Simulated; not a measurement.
Species: Zn2, net charge 0, singlet state. 
Coordinates optimised at B3LYP-D3(BJ)/def2-TZVP:
SMILES: [Zn].[Zn]
```xyz
2

Zn     0.0000     0.0000    -1.7099
Zn     0.0000     0.0000     1.7099
```

Quantity: atomisation energy (electronic, to ground-state atoms), in eV. Correlated levels leave the core frozen unless marked. Open shells are spin-unrestricted. Spin-orbit coupling is left out. The frozen core is the preceding noble-gas configuration, with the filled d and f shells of earlier blocks. No relativistic terms. The coupled-cluster limit lacks core correlation, which all-electron functionals hold. CBS(X,Y): correlation extrapolated as X^-3; Hartree-Fock from the larger set. [CCSD(T)-MP2]/basis is that difference in the basis named.

```tsv
level	program	atomisation energy (eV)
PBE/def2-TZVPD	unnamed code	0.07
B3LYP/def2-TZVPD	unnamed code	0.00
BHLYP/def2-TZVPD	unnamed code	-0.02
LC-wPBE/def2-TZVPD	unnamed code	0.02
CCSD(T)/def2-QZVPP	unnamed code	0.01
RI-MP2/CBS(def2-TZVPPD,def2-QZVPPD)+[CCSD(T)-MP2]/def2-QZVPPD	unnamed code	0.03
CCSD(T)/CBS(def2-TZVPPD,def2-QZVPPD)	unnamed code	0.02
```
